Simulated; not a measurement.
Cn, 112 electrons, occupied as [Rn] 5f14 6d10 7s2 (a chosen configuration; the ground configuration is not known).

Method: Dirac Kohn-Sham, PBE, spin-unpolarised, spherical densities, finite nucleus; Fermi nuclear charge, rms radius 6.07 fm (estimated from 0.836 A^(1/3) + 0.57 fm); computed with a radial shooting solver on a logarithmic mesh with Libxc functionals.

Energy parts (eV):
part                       energy
total                 -1288622.37
kinetic                1838852.94
electron-nucleus      -3568384.44
Hartree                 460046.11
exchange-correlation    -19136.98

Orbitals (lengths in bohr, moments of r in powers of bohr):
\begin{tabular}{lrrrr}
orbital & occ. & eigenvalue (eV) & <r> & <r^2> \\ \hline
1s1/2 & 2 & -191334.8 & 0.009826 & 0.0001411 \\
2s1/2 & 2 & -38862.67 & 0.04028 & 0.002001 \\
2p1/2 & 2 & -37902.27 & 0.03121 & 0.001285 \\
2p3/2 & 4 & -27061.68 & 0.04461 & 0.002433 \\
3s1/2 & 2 & -10401.66 & 0.1068 & 0.01324 \\
3p1/2 & 2 & -9921.243 & 0.09862 & 0.01153 \\
3p3/2 & 4 & -7301.993 & 0.1225 & 0.01750 \\
3d3/2 & 4 & -6537.998 & 0.1044 & 0.01281 \\
3d5/2 & 6 & -6090.332 & 0.1109 & 0.01432 \\
4s1/2 & 2 & -2962.770 & 0.2292 & 0.05958 \\
4p1/2 & 2 & -2725.714 & 0.2246 & 0.05769 \\
4p3/2 & 4 & -1980.188 & 0.2681 & 0.08175 \\
4d3/2 & 4 & -1608.947 & 0.2595 & 0.07759 \\
4d5/2 & 6 & -1488.501 & 0.2710 & 0.08442 \\
4f5/2 & 6 & -1001.313 & 0.2503 & 0.07232 \\
4f7/2 & 8 & -965.9063 & 0.2557 & 0.07532 \\
5s1/2 & 2 & -762.5407 & 0.4539 & 0.2308 \\
5p1/2 & 2 & -656.3185 & 0.4610 & 0.2391 \\
5p3/2 & 4 & -443.3722 & 0.5467 & 0.3355 \\
5d3/2 & 4 & -288.0240 & 0.5783 & 0.3790 \\
5d5/2 & 6 & -257.8738 & 0.6040 & 0.4132 \\
5f5/2 & 6 & -75.1005 & 0.7031 & 0.5751 \\
5f7/2 & 8 & -68.7861 & 0.7201 & 0.6036 \\
6s1/2 & 2 & -134.4054 & 0.9308 & 0.9656 \\
6p1/2 & 2 & -96.2685 & 0.9940 & 1.106 \\
6p3/2 & 4 & -52.4716 & 1.232 & 1.704 \\
6d3/2 & 4 & -10.1537 & 1.666 & 3.240 \\
6d5/2 & 6 & -6.9807 & 1.826 & 3.940 \\
7s1/2 & 2 & -9.3245 & 2.463 & 6.904 \\
\end{tabular}

The highest occupied level is 6d5/2 at -6.981 eV. The electron density at the nucleus is 3.499e+07 e/bohr^3. Summed over all electrons, <r^2> = 78.61 bohr^2, which gives a Langevin (diamagnetic) susceptibility term of -62.3 x 10^-6 cm^3/mol.

Cost: the calculation behind this took 0.23 s on one thread (processor not recorded).
